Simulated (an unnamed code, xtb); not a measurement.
**CBrOSi: 3 structures ranked**

3 gas-phase structures of CBrOSi, found in a search over its isomers (lower ones may exist). Each was relaxed with GFN2-xTB:

A. a doublet given by its coordinates
B. a doublet given by its coordinates
C. `O=[Si]=[C]Br`, a doublet

A (Å):

| atom | x (Å) | y (Å) | z (Å) |
| --- | --- | --- | --- |
| C | -1.1707 | -0.1828 | -0.0965 |
| Br | 0.8925 | 0.7041 | 2.2104 |
| O | -1.9935 | -0.4014 | -0.8998 |
| Si | 0.4011 | -0.7662 | 0.5790 |

Close contacts (Å): C1–O3 1.17, C1–Si4 1.81, Br2–Si4 2.25.

B (Å):

```xyz
4

C    -0.5660   -0.7222   -0.1425
Br   -1.6880    0.8144    0.2534
O     0.5695   -0.5892    0.4451
Si    1.9391   -0.3439    1.2012
```

Close contacts (Å): C1–Br2 1.94, C1–O3 1.29, O3–Si4 1.58.

Estimate their order in r2SCAN-D4/def2-SVP energy at these geometries, lowest first.

Calculated order at r2SCAN-D4/def2-SVP: A (0.0), B (286.9), C (312.1) kJ/mol.

Energies above the lowest of each column, in kJ/mol; the last columns are at B3LYP/6-31G* geometries and were run for some of them only (a dash: not run or not comparable):

```csv
structure,GFN2-xTB,HF/STO-3G,r2SCAN-D4/def2-SVP,B3LYP/6-31G*,CCSD(T)/def2-SVP
A,0.0,0.0,0.0,0.0,0.0
B,85.4,204.8,286.9,281.1,307.0
C,12.8,396.1,312.1,–,–
```

Every level run on A puts it lowest or level with the lowest. Some further structures that were screened fall inside this span and aren't listed. Frequencies (B3LYP/6-31G*) were run for A, B alone. Open shells are spin-unrestricted, some with notable spin contamination.

Programs: unnamed code, xtb 6.7.1 (Pople sets with spherical d functions).

Wall time of the runs with 4 atoms in the input: unnamed code (14 runs), 0.98 to 42 s each. They ran on one thread of Intel Xeon 6975P-C (Granite Rapids). Each time covers all that its run computed. The hosts were shared, so the times are rough. The unnamed code was a development build.
